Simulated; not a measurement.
**Nudged elastic band run: ClF₅HW**

Input:

```yaml
crystal:
  periodic: [false, false, false]
  atoms:
    - { symbol: W, position_ang: [0.0, 0.0, -0.051002] }
    - { symbol: F, position_ang: [0.0, 0.0, 1.832823] }
    - { symbol: F, position_ang: [1.814033, 0.0, -0.177417] }
    - { symbol: F, position_ang: [0.0, 1.814038, -0.177342] }
    - { symbol: F, position_ang: [-1.814033, 0.0, -0.177417] }
    - { symbol: F, position_ang: [0.0, -1.814038, -0.177342] }
    - { symbol: H, position_ang: [0.0, 0.0, -1.755809] }
    - { symbol: Cl, position_ang: [0.0, 0.0, 4.963505] }
magnetization:
  spin_polarized: true
  initial_magnetization: 1
basis:
  gaussian: { orbitals: def2-SVP }
hamiltonian:
  xc: hf
neb:
  order_check: false
  images: 9
  f_tol: 0.05
  max_iterations: 55
  final_atoms:
    - { symbol: W, position_ang: [0.0, 0.0, -0.2276975] }
    - { symbol: F, position_ang: [0.0, 0.0, 2.3866035] }
    - { symbol: F, position_ang: [1.774275, 0.0, 0.1993495] }
    - { symbol: F, position_ang: [0.0, 1.889171, -0.1993375] }
    - { symbol: F, position_ang: [-1.774275, 0.0, 0.1993495] }
    - { symbol: F, position_ang: [0.0, -1.889171, -0.1993375] }
    - { symbol: H, position_ang: [0.0, 0.0, -1.8915785] }
    - { symbol: Cl, position_ang: [0.0, 0.0, 4.0126475] }
  initial_path:
    images:
      - { positions_ang: [[0.0, 0.0, -0.051002], [0.0, 0.0, 1.832823], [1.814033, 0.0, -0.177417], [0.0, 1.814038, -0.177342], [-1.814033, 0.0, -0.177417], [0.0, -1.814038, -0.177342], [0.0, 0.0, -1.755809], [0.0, 0.0, 4.963505]] }
      - { positions_ang: [[0.0, 0.0, -0.04080162], [0.0, 0.0, 1.88625838], [1.8212264, 0.0, -0.14193362], [0.0, 1.8212304, -0.14187362], [-1.8212264, 0.0, -0.14193362], [0.0, -1.8212304, -0.14187363], [0.0, 0.0, -1.74864722], [0.0, 0.0, 4.75080397]] }
      - { positions_ang: [[0.0, 0.0, -0.03060125], [0.0, 0.0, 1.93969375], [1.8284198, 0.0, -0.10645025], [0.0, 1.8284228, -0.10640525], [-1.8284198, 0.0, -0.10645025], [0.0, -1.8284228, -0.10640525], [0.0, 0.0, -1.74148545], [0.0, 0.0, 4.53810295]] }
      - { positions_ang: [[0.0, 0.0, -0.02040087], [0.0, 0.0, 1.99312912], [1.8356132, 0.0, -0.07096687], [0.0, 1.8356152, -0.07093687], [-1.8356132, 0.0, -0.07096687], [0.0, -1.8356152, -0.07093688], [0.0, 0.0, -1.73432367], [0.0, 0.0, 4.32540192]] }
      - { positions_ang: [[0.0, 0.0, -0.0102005], [0.0, 0.0, 2.0465645], [1.8428066, 0.0, -0.0354835], [0.0, 1.8428076, -0.0354685], [-1.8428066, 0.0, -0.0354835], [0.0, -1.8428076, -0.0354685], [0.0, 0.0, -1.7271619], [0.0, 0.0, 4.1127009]] }
      - { positions_ang: [[0.0, 0.0, -1.2e-07], [0.0, 0.0, 2.09999988], [1.85, 0.0, -1.2e-07], [0.0, 1.85, -1.2e-07], [-1.85, 0.0, -1.2e-07], [0.0, -1.85, -1.3e-07], [0.0, 0.0, -1.72000012], [0.0, 0.0, 3.89999987]] }
      - { positions_ang: [[0.0, 0.0, -0.0455396], [0.0, 0.0, 2.1573206], [1.834855, 0.0, 0.0398698], [0.0, 1.8578342, -0.0398676], [-1.834855, 0.0, 0.0398698], [0.0, -1.8578342, -0.0398676], [0.0, 0.0, -1.7543158], [0.0, 0.0, 3.9225294]] }
      - { positions_ang: [[0.0, 0.0, -0.09107907], [0.0, 0.0, 2.21464132], [1.81971, 0.0, 0.07973973], [0.0, 1.8656684, -0.07973507], [-1.81971, 0.0, 0.07973973], [0.0, -1.8656684, -0.07973508], [0.0, 0.0, -1.78863147], [0.0, 0.0, 3.94505892]] }
      - { positions_ang: [[0.0, 0.0, -0.13661855], [0.0, 0.0, 2.27196205], [1.804565, 0.0, 0.11960965], [0.0, 1.8735026, -0.11960255], [-1.804565, 0.0, 0.11960965], [0.0, -1.8735026, -0.11960255], [0.0, 0.0, -1.82294715], [0.0, 0.0, 3.96758845]] }
      - { positions_ang: [[0.0, 0.0, -0.18215803], [0.0, 0.0, 2.32928278], [1.78942, 0.0, 0.15947957], [0.0, 1.8813368, -0.15947002], [-1.78942, 0.0, 0.15947957], [0.0, -1.8813368, -0.15947003], [0.0, 0.0, -1.85726282], [0.0, 0.0, 3.99011798]] }
      - { positions_ang: [[0.0, 0.0, -0.2276975], [0.0, 0.0, 2.3866035], [1.774275, 0.0, 0.1993495], [0.0, 1.889171, -0.1993375], [-1.774275, 0.0, 0.1993495], [0.0, -1.889171, -0.1993375], [0.0, 0.0, -1.8915785], [0.0, 0.0, 4.0126475]] }
```

Run as:

```bash
$ dft run input.yaml --threads 4 --pin off --max-ram 5120MiB --backend cpu --events-out ev --progress --plain --runs-dir out
```

Output, in part (warnings, iteration lines):

```
NEB end point (image 0): max|allowed force component| = 2.729e-2 eV/Å (the criterion of neb.relax_end_points is 1.000e-2)
NEB end point (image 10): max|allowed force component| = 2.818e-2 eV/Å (the criterion of neb.relax_end_points is 1.000e-2)
NEB iter   1: max|band force component| = 5.076e0 eV/Å  barrier→ = 2.0384 eV  barrier← = 0.8687 eV  Δτ_max = 0.2000 Å  (5761 SCF iters)
NEB iter   2: max|band force component| = 4.238e0 eV/Å  barrier→ = 2.0732 eV  barrier← = 0.9035 eV  Δτ_max = 0.1932 Å  (696 SCF iters)
NEB iter   3: max|band force component| = 2.090e0 eV/Å  barrier→ = 1.8611 eV  barrier← = 0.6914 eV  Δτ_max = 0.1902 Å  (669 SCF iters)
NEB iter   4: max|band force component| = 5.187e-1 eV/Å  barrier→ = 2.2180 eV  barrier← = 1.0483 eV  Δτ_max = 0.1921 Å  (755 SCF iters)
NEB iter   5: max|band force component| = 5.522e-1 eV/Å  barrier→ = 1.8335 eV  barrier← = 0.6638 eV  Δτ_max = 0.2000 Å  (899 SCF iters)
NEB iter   6: max|band force component| = 1.163e0 eV/Å  barrier→ = 1.6628 eV  barrier← = 0.4931 eV  Δτ_max = 0.1005 Å  (920 SCF iters)
NEB iter   7: max|band force component| = 7.590e-1 eV/Å  barrier→ = 1.6036 eV  barrier← = 0.4339 eV  Δτ_max = 0.1007 Å  (923 SCF iters)
NEB iter   8: max|band force component| = 1.002e0 eV/Å  barrier→ = 1.6055 eV  barrier← = 0.4359 eV  Δτ_max = 0.0501 Å  (875 SCF iters)
NEB iter   9: max|band force component| = 8.275e-1 eV/Å  barrier→ = 1.5915 eV  barrier← = 0.4218 eV  CI = image 5  Δτ_max = 0.0502 Å  (899 SCF iters)
NEB iter  10: max|band force component| = 9.339e-1 eV/Å  barrier→ = 1.5482 eV  barrier← = 0.3785 eV  CI = image 5  Δτ_max = 0.1019 Å  (909 SCF iters)
NEB iter  11: max|band force component| = 1.131e0 eV/Å  barrier→ = 1.4909 eV  barrier← = 0.3213 eV  CI = image 5  Δτ_max = 0.2000 Å  (827 SCF iters)
NEB iter  12: max|band force component| = 1.453e0 eV/Å  barrier→ = 1.4466 eV  barrier← = 0.2769 eV  CI = image 5  Δτ_max = 0.2000 Å  (950 SCF iters)
NEB iter  13: max|band force component| = 2.375e0 eV/Å  barrier→ = 1.5262 eV  barrier← = 0.3565 eV  CI = image 5  Δτ_max = 0.2000 Å  (874 SCF iters)
NEB iter  14: max|band force component| = 2.124e0 eV/Å  barrier→ = 1.7757 eV  barrier← = 0.6060 eV  CI = image 5  Δτ_max = 0.2000 Å  (1072 SCF iters)
NEB iter  15: max|band force component| = 2.523e0 eV/Å  barrier→ = 2.0962 eV  barrier← = 0.9266 eV  CI = image 5  Δτ_max = 0.1022 Å  (1009 SCF iters)
NEB iter  16: max|band force component| = 1.964e0 eV/Å  barrier→ = 2.2206 eV  barrier← = 1.0510 eV  CI = image 5  Δτ_max = 0.2000 Å  (957 SCF iters)
NEB iter  17: max|band force component| = 1.089e0 eV/Å  barrier→ = 2.0941 eV  barrier← = 0.9244 eV  CI = image 5  Δτ_max = 0.2000 Å  (1041 SCF iters)
NEB iter  18: max|band force component| = 1.685e0 eV/Å  barrier→ = 2.0135 eV  barrier← = 0.8439 eV  CI = image 5  Δτ_max = 0.2000 Å  (944 SCF iters)
NEB iter  19: max|band force component| = 1.264e0 eV/Å  barrier→ = 1.8770 eV  barrier← = 0.7073 eV  CI = image 5  Δτ_max = 0.1943 Å  (1101 SCF iters)
NEB iter  20: max|band force component| = 8.369e-1 eV/Å  barrier→ = 1.6826 eV  barrier← = 0.5129 eV  CI = image 5  Δτ_max = 0.2000 Å  (1078 SCF iters)
NEB iter  21: max|band force component| = 1.044e0 eV/Å  barrier→ = 1.5426 eV  barrier← = 0.3729 eV  CI = image 5  Δτ_max = 0.1010 Å  (1191 SCF iters)
NEB iter  22: max|band force component| = 5.566e-1 eV/Å  barrier→ = 1.4749 eV  barrier← = 0.3052 eV  CI = image 5  Δτ_max = 0.2000 Å  (1078 SCF iters)
NEB iter  23: max|band force component| = 3.903e-1 eV/Å  barrier→ = 1.4890 eV  barrier← = 0.3193 eV  CI = image 5  Δτ_max = 0.2000 Å  (1107 SCF iters)
NEB iter  24: max|band force component| = 6.565e-1 eV/Å  barrier→ = 1.5832 eV  barrier← = 0.4135 eV  CI = image 5  Δτ_max = 0.0993 Å  (1071 SCF iters)
NEB iter  25: max|band force component| = 4.053e-1 eV/Å  barrier→ = 1.5726 eV  barrier← = 0.4029 eV  CI = image 5  Δτ_max = 0.2000 Å  (1096 SCF iters)
NEB iter  26: max|band force component| = 4.832e-1 eV/Å  barrier→ = 1.6077 eV  barrier← = 0.4381 eV  CI = image 5  Δτ_max = 0.1011 Å  (1032 SCF iters)
NEB iter  27: max|band force component| = 5.180e-1 eV/Å  barrier→ = 1.6297 eV  barrier← = 0.4600 eV  CI = image 5  Δτ_max = 0.2000 Å  (970 SCF iters)
NEB iter  28: max|band force component| = 4.784e-1 eV/Å  barrier→ = 1.6256 eV  barrier← = 0.4560 eV  CI = image 5  Δτ_max = 0.2000 Å  (1049 SCF iters)
NEB iter  29: max|band force component| = 7.549e-1 eV/Å  barrier→ = 1.6211 eV  barrier← = 0.4514 eV  CI = image 5  Δτ_max = 0.1004 Å  (1125 SCF iters)
NEB iter  30: max|band force component| = 1.983e0 eV/Å  barrier→ = 1.6300 eV  barrier← = 0.4603 eV  CI = image 5  Δτ_max = 0.0504 Å  (1069 SCF iters)
NEB iter  31: max|band force component| = 4.599e-1 eV/Å  barrier→ = 1.6318 eV  barrier← = 0.4621 eV  CI = image 5  Δτ_max = 0.1009 Å  (1137 SCF iters)
NEB iter  32: max|band force component| = 5.296e-1 eV/Å  barrier→ = 1.6680 eV  barrier← = 0.4984 eV  CI = image 5  Δτ_max = 0.1990 Å  (999 SCF iters)
NEB iter  33: max|band force component| = 6.120e-1 eV/Å  barrier→ = 1.7225 eV  barrier← = 0.5528 eV  CI = image 5  Δτ_max = 0.2000 Å  (1048 SCF iters)
NEB iter  34: max|band force component| = 9.520e-1 eV/Å  barrier→ = 1.7573 eV  barrier← = 0.5876 eV  CI = image 5  Δτ_max = 0.1004 Å  (999 SCF iters)
NEB iter  35: max|band force component| = 7.938e-1 eV/Å  barrier→ = 1.7510 eV  barrier← = 0.5813 eV  CI = image 5  Δτ_max = 0.2000 Å  (896 SCF iters)
NEB iter  36: max|band force component| = 1.030e0 eV/Å  barrier→ = 1.6987 eV  barrier← = 0.5290 eV  CI = image 5  Δτ_max = 0.2000 Å  (1039 SCF iters)
NEB iter  37: max|band force component| = 9.378e-1 eV/Å  barrier→ = 1.6665 eV  barrier← = 0.4968 eV  CI = image 5  Δτ_max = 0.2000 Å  (933 SCF iters)
NEB iter  38: max|band force component| = 1.392e0 eV/Å  barrier→ = 1.5949 eV  barrier← = 0.4252 eV  CI = image 5  Δτ_max = 0.2000 Å  (933 SCF iters)
NEB iter  39: max|band force component| = 1.937e0 eV/Å  barrier→ = 1.4553 eV  barrier← = 0.2857 eV  CI = image 5  Δτ_max = 0.2000 Å  (976 SCF iters)
NEB iter  40: max|band force component| = 1.866e0 eV/Å  barrier→ = 1.3652 eV  barrier← = 0.1955 eV  CI = image 5  Δτ_max = 0.1996 Å  (1034 SCF iters)
NEB iter  41: max|band force component| = 1.413e0 eV/Å  barrier→ = 1.2643 eV  barrier← = 0.0946 eV  CI = image 5  Δτ_max = 0.1999 Å  (974 SCF iters)
NEB iter  42: max|band force component| = 9.437e-1 eV/Å  barrier→ = 1.1852 eV  barrier← = 0.0155 eV  CI = image 5  Δτ_max = 0.2000 Å  (1076 SCF iters)
NEB iter  43: max|band force component| = 6.504e-1 eV/Å  barrier→ = 1.2488 eV  barrier← = 0.0791 eV  CI = image 5  Δτ_max = 0.2000 Å  (1031 SCF iters)
NEB iter  44: max|band force component| = 1.145e0 eV/Å  barrier→ = 1.3449 eV  barrier← = 0.1752 eV  CI = image 5  Δτ_max = 0.2000 Å  (1049 SCF iters)
NEB iter  45: max|band force component| = 1.783e0 eV/Å  barrier→ = 1.6674 eV  barrier← = 0.4977 eV  CI = image 5  Δτ_max = 0.1014 Å  (974 SCF iters)
NEB iter  46: max|band force component| = 2.252e0 eV/Å  barrier→ = 1.7316 eV  barrier← = 0.5620 eV  CI = image 5  Δτ_max = 0.2000 Å  (868 SCF iters)
NEB iter  47: max|band force component| = 3.465e0 eV/Å  barrier→ = 1.9807 eV  barrier← = 0.8111 eV  CI = image 5  Δτ_max = 0.2000 Å  (952 SCF iters)
NEB iter  48: max|band force component| = 3.227e0 eV/Å  barrier→ = 2.0865 eV  barrier← = 0.9169 eV  CI = image 5  Δτ_max = 0.2000 Å  (877 SCF iters)
NEB iter  49: max|band force component| = 3.158e0 eV/Å  barrier→ = 2.1171 eV  barrier← = 0.9475 eV  CI = image 5  Δτ_max = 0.2000 Å  (858 SCF iters)
NEB iter  50: max|band force component| = 2.936e0 eV/Å  barrier→ = 2.0528 eV  barrier← = 0.8831 eV  CI = image 5  Δτ_max = 0.1985 Å  (1042 SCF iters)
NEB iter  51: max|band force component| = 3.007e0 eV/Å  barrier→ = 2.2059 eV  barrier← = 1.0363 eV  CI = image 5  Δτ_max = 0.2000 Å  (1021 SCF iters)
NEB iter  52: max|band force component| = 3.099e0 eV/Å  barrier→ = 2.2457 eV  barrier← = 1.0760 eV  CI = image 5  Δτ_max = 0.1994 Å  (957 SCF iters)
NEB iter  53: max|band force component| = 3.002e0 eV/Å  barrier→ = 2.3065 eV  barrier← = 1.1368 eV  CI = image 5  Δτ_max = 0.1988 Å  (890 SCF iters)
NEB iter  54: max|band force component| = 2.759e0 eV/Å  barrier→ = 2.2461 eV  barrier← = 1.0765 eV  CI = image 5  Δτ_max = 0.1998 Å  (913 SCF iters)
NEB iter  55: max|band force component| = 2.098e0 eV/Å  barrier→ = 2.1456 eV  barrier← = 0.9759 eV  CI = image 5  Δτ_max = 0.2000 Å  (931 SCF iters)
Error: NEB band did not converge after 55 iterations: max|band force component| = 2.10e0 eV/Å (threshold 5.0e-2); raise `neb.max_iterations` in a new run, which can start from the last band evaluated (`neb.initial_path`, with `crystal.atoms` and `neb.final_atoms` set to its first and last images), …
```

The run ended unconverged. The band didn't meet its force threshold, so its energies are provisional: the largest band force was still 2.10 eV/Å, and over the last iterations the top moved between 2.15 and 2.31 eV. Neighbouring images lie up to 2.8 Å apart, so the band is torn or far too coarse. Inner images lie below an end point, which means an intermediate or an end that isn't the lowest structure nearby.

Final band (atoms are numbered from 1 in the order of the input):

```
image  path coordinate (Å)  energy (kJ/mol)  W1–F2 (Å)  F2–Cl8 (Å)
    0                 0.00              0.0       1.88        3.13
    1                 2.84            -30.9       1.84        3.25
    2                 5.68             -1.9       1.87        5.53
    3                 8.47             -5.0       1.84        3.78
    4                10.66            -23.6       1.84        3.23
    5                12.84            207.0       2.26        1.65
    6                13.70            167.7       2.65        1.63
    7                14.55            144.6       2.73        1.63
    8                15.36            112.7       2.65        1.63
    9                16.17            108.6       2.59        1.63
   10                16.97            112.9       2.61        1.63
```

The run took 37 min on 4 threads of Arm Neoverse V1 (shared host), peak memory 0.63 GiB.
